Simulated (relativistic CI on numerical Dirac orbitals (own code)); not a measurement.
# What each ingredient does to the levels of Cn¹⁰²⁺

Base calculation: Dirac-Coulomb-Breit CI, orbitals from a KLI potential per configuration, model QED, unscaled Slater integrals.

CI space (outside the closed core 1s2): 2s2 2p6, 2s2 2p5 3s, 2s2 2p5 3p, 2s2 2p5 3d, 2s 2p6 3s, 2s2 2p5 4s, 2s 2p6 3p, 2s2 2p5 4p, 2s2 2p4 3s2, 2s2 2p5 4d, 2s2 2p5 4f, 2s 2p6 3d, 2s2 2p4 3s 3p, 2s2 2p5 5s, 2s2 2p4 3s 3d, 2s2 2p5 5p, 2s2 2p4 3p2, 2s2 2p5 5d, 2s2 2p5 5f, 2s2 2p5 5g, 2s2 2p4 3p 3d, 2s2 2p4 3d2, 2s 2p5 3s2, 2s 2p6 4s, 2s 2p6 4p, 2s 2p5 3s 3p, 2s 2p6 4d, 2s 2p6 4f, 2s 2p5 3s 3d, 2s 2p5 3p2, 2s 2p5 3p 3d, 2s 2p6 5s, 2s 2p6 5p, 2s 2p6 5d, 2s 2p6 5f, 2s 2p6 5g. Levels of other configurations are missing.

The lowest level and the first level of each name with at least 55 % of one term (blank where a level has no safe partner in the second run):

```
           Level  Base (eV)  Shift (eV)
    2s2 2p6 1S_0        0.0         0.0
2s2 2p5 3s 3P°_2    18229.7       +64.2
2s2 2p5 3s 1P°_1    18246.9       +62.6
 2s2 2p5 3p 3D_3    21629.2       +75.4
 2s2 2p5 3p 1P_1    21631.9       +72.5
 2s2 2p5 3p 3P_2    21655.3       +68.0
 2s2 2p5 3p 1S_0    21762.5       +60.6
2s2 2p5 3d 3P°_0    21902.9       +59.5
2s2 2p5 3d 3P°_1    21915.7       +72.4
2s2 2p5 3d 3F°_4    22478.7       +90.6
2s2 2p5 3d 3D°_3    22510.4       +83.2
2s2 2p5 3d 1P°_1    22552.7       +87.4
2s2 2p5 4s 3P°_2    27903.5       +80.4
2s2 2p5 4s 1P°_1    27909.0       +79.7
2s2 2p5 3s 3P°_0    29243.8      +176.8
2s2 2p5 3s 3P°_1    29244.4      +184.7
 2s2 2p5 4p 3D_3    29286.8       +83.9
 2s2 2p5 4p 1P_1    29287.4       +82.7
 2s2 2p5 4p 3P_2    29296.7       +81.0
 2s2 2p5 4p 1S_0    29321.7       +79.6
2s2 2p5 4d 3P°_0    29390.3       +78.6
2s2 2p5 4d 3P°_1    29394.8       +83.2
```

At this charge energies of transitions that change n are usually good to better than 1 %, and those within a shell (Δn = 0) to a few per cent.

Task: One thing was changed in a second run, which moved the levels as shown. Which?
A. QED terms removed
B. configuration mixing switched off
C. Breit term removed
D. P86 correlation estimate

Result: C. Breit term removed. The Breit term mainly narrows fine-structure intervals, so removing it widens them.

LS names give the leading component of a level, which can be under half, so a name can repeat, a term be missing and a line seem to break the LS rules.

Time and hardware: of two timed runs behind this, the shorter needed 0.75 s of wall time and the longer 2.2 s, on one thread (processor not recorded).
